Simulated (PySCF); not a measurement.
Molfile (atoms numbered from 1):
```
BGeH9Si2
     RDKit          3D

 13 12  0  0  0  0  0  0  0  0999 V2000
    0.2507    2.0129    0.9054 B   0  0  0  0  0  0  0  0  0  0  0  0
    0.3911    0.5710   -0.4651 Si  0  0  2  0  0  4  0  0  0  0  0  0
   -1.3612   -0.9624   -0.1347 Si  0  0  0  0  0  4  0  0  0  0  0  0
    2.3798   -0.6924   -0.0422 Ge  0  0  0  0  0  4  0  0  0  0  0  0
    0.1606    3.1846    0.6276 H   0  0  0  0  0  0  0  0  0  0  0  0
    0.2567    1.6988    2.0733 H   0  0  0  0  0  0  0  0  0  0  0  0
    0.3940    1.0194   -1.8948 H   0  0  0  0  0  0  0  0  0  0  0  0
   -1.2478   -2.0890   -1.1118 H   0  0  0  0  0  0  0  0  0  0  0  0
   -2.6978   -0.3133   -0.3058 H   0  0  0  0  0  0  0  0  0  0  0  0
   -1.2688   -1.5126    1.2529 H   0  0  0  0  0  0  0  0  0  0  0  0
    2.3182   -1.2729    1.3836 H   0  0  0  0  0  0  0  0  0  0  0  0
    2.4851   -1.8554   -1.0476 H   0  0  0  0  0  0  0  0  0  0  0  0
    3.6445    0.1796   -0.1653 H   0  0  0  0  0  0  0  0  0  0  0  0
  1  2  1  0
  2  3  1  0
  2  4  1  0
  1  5  1  0
  1  6  1  0
  2  7  1  6
  3  8  1  0
  3  9  1  0
  3 10  1  0
  4 11  1  0
  4 12  1  0
  4 13  1  0
M  END
```

Geometry: PBE0-D3(BJ)/def2-SVP; GIAO shifts from PySCF 2.14.0 with density-fitted response routines, gas phase, non-relativistic, averaged over equivalent atoms.

At PBE0/6-31G* (100 basis functions, 10 s wall time on 1 thread of an Arm Neoverse V1, shared host):
```csv
atoms,δ (ppm)
B1,108.9
Si3,-70.6
Si2,-78.2
Ge4,-257.7
H5/H6,10.60
H11/H12/H13,3.91
H8/H9/H10,3.85
H7,3.76
```

Referencing at the same level of theory: BF3·OEt2 for $^{11}$B (σref 112.25); $^{29}$Si (σref 418.09) and $^{1}$H (σref 31.96) against TMS; GeMe4 for $^{73}$Ge (σref 1540.98).

Problem. What do these become at OPBE/pcSseg-1?

Solution. 
```tsv
atoms	δ at OPBE/pcSseg-1	change
B1	108.4	-0.5
Si3	-99.3	-28.7
Si2	-105.8	-27.6
Ge4	-318.5	-60.8
H5/H6	10.42	-0.18
H11/H12/H13	3.77	-0.14
H8/H9/H10	3.79	-0.06
H7	3.72	-0.04
```

References, each an isolated molecule treated in the same way: $^{11}$B (σref 100.31) against BF3·OEt2; TMS for $^{29}$Si (σref 360.29), $^{1}$H (σref 31.23); $^{73}$Ge (σref 1291.51) against GeMe4.

The largest change is at Ge4 (germanium bonded to Si, 3 H). Cost: 151 basis functions, 21 s wall time on 1 thread of an Arm Neoverse V1, shared host.

Relativistic effects, spin–orbit coupling among them, are left out; they matter for Ge and for the light atoms bonded to it.
